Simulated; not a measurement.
Bk5+, 92 electrons, occupied as [Rn] 5f6 (the NIST ground configuration).

Method: Dirac Kohn-Sham, PBE, spin-unpolarised, spherical densities, finite nucleus; open shells fill j = l - 1/2 first; Fermi nuclear charge, rms radius 5.82 fm (estimated from 0.836 A^(1/3) + 0.57 fm); computed with a radial shooting solver on a logarithmic mesh with Libxc functionals.

Energy parts (eV):
part                       energy
total                  -876049.92
kinetic                1104672.65
electron-nucleus      -2284833.21
Hartree                 318433.80
exchange-correlation    -14323.17

Orbitals (lengths in bohr, moments of r in powers of bohr):
orbital  occ.  eigenvalue (eV)   <1/r>       <r^4>
1s1/2       2        -131762.7   135.0   1.474e-07
2s1/2       2        -25168.68   34.58  0.00001943
2p1/2       2        -24348.89   34.60  0.00001089
2p3/2       4        -19353.01   24.24  0.00002260
3s1/2       2        -6508.346   12.50   0.0006895
3p1/2       2        -6126.853   12.43   0.0005773
3p3/2       4        -4959.844   9.677   0.0009810
3d3/2       4        -4354.616   9.581   0.0006121
3d5/2       6        -4125.299   9.058   0.0007098
4s1/2       2        -1755.898   5.368     0.01361
4p1/2       2        -1579.638   5.262     0.01364
4p3/2       4        -1267.235   4.319     0.02190
4d3/2       4        -986.9881   4.144     0.02225
4d5/2       6        -930.6295   3.961     0.02527
4f5/2       6        -561.6176   3.713     0.02456
4f7/2       8        -546.2790   3.644     0.02609
5s1/2       2        -447.7194   2.422      0.2284
5p1/2       2        -376.1891   2.313      0.2662
5p3/2       4        -297.2863   1.958      0.4292
5d3/2       4        -191.8261   1.744      0.6678
5d5/2       6        -179.9377   1.673      0.7659
6s1/2       2        -112.6081   1.052       4.681
6p1/2       2         -90.0719  0.9541       6.763
6p3/2       4         -75.1797  0.8152       11.28
5f5/2       6         -64.8264   1.223       3.208
5f7/2       0         -63.0403   1.196       3.489

The highest occupied level is 5f5/2 at -64.826 eV. The density falls to 0.001 e/bohr^3 at r = 3.14 bohr. Summed over all electrons, <r^2> = 42.40 bohr^2, which gives a Langevin (diamagnetic) susceptibility term of -33.6 x 10^-6 cm^3/mol. The electron density at the nucleus is 9.453e+06 e/bohr^3. For comparison, the ionisation energy in NIST's Atomic Spectra Database is 70 eV (theoretical). In exact Kohn-Sham theory the highest level is minus the ionisation energy, but local and semilocal functionals leave it too shallow, through self-interaction and a potential that decays too fast; potentials with the right tail come closer.

Beside tabulated values, note that spin-unpolarised runs miss the spin-polarisation part of the exchange energy of open shells.

Timing: the run behind this took 0.22 s of wall time on one thread (processor not recorded).
